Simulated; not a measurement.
Calculated with an electronic-structure code (gas phase, PBE0-D4/def2-TZVP geometries, no zero-point term in ΔE). CBS: MP2 limit from def2 TZ/QZ plus the TZ coupled-cluster correction, frozen cores. Functionals use def2-TZVPP. One conformer a species, not always the lowest.

Reaction (formal exchange of groups at the Si–C bond): `NC[SiH](O)O` + `C=CO[SiH2]F` → `O[SiH](O)O[SiH2]F` + `C=CCN`

```json
{"level": "PBE0-D4", "ΔE (eV)": "-1.68"}
{"level": "PBE0", "ΔE (eV)": "-1.68"}
{"level": "HF/def2-TZVPP", "ΔE (eV)": "-2.06"}
{"level": "CCSD(T)/def2-TZVPP", "ΔE (eV)": "-1.84"}
```

**Question.** What does CCSD(T)/CBS give? (Best estimate.)

**Answer.** The program gave: -1.87 eV. The listed levels differ from it by 0.19, 0.19, -0.19, 0.03 eV.

Largest T1 diagnostic among the species: 0.012.

In def2-TZVPP, CCSD(T) changes the Hartree–Fock value by +0.22 eV (the triples alone add +0.05 eV) and MP2 changes it by +0.18 eV. From PBE to PBE0 (25 % exact exchange), in def2-TZVPP and without D4, ΔE moves by −0.12 eV.

CCSD(T)/CBS has its own doubt, a few kJ/mol and more with outer-core shells, so smaller differences from it don't rank the levels.

Wall-clock times of runs on species here (10 to 12 atoms): PBE0-D4/def2-TZVPP single point (4 runs), 1.8 to 3 s each; CCSD(T)/def2-TZVPP single point (4 runs), 61 s to 16 min each. They ran on 2 to 4 threads of Arm Neoverse V1 (where recorded). Some hosts were shared with other jobs. The program was a development build.
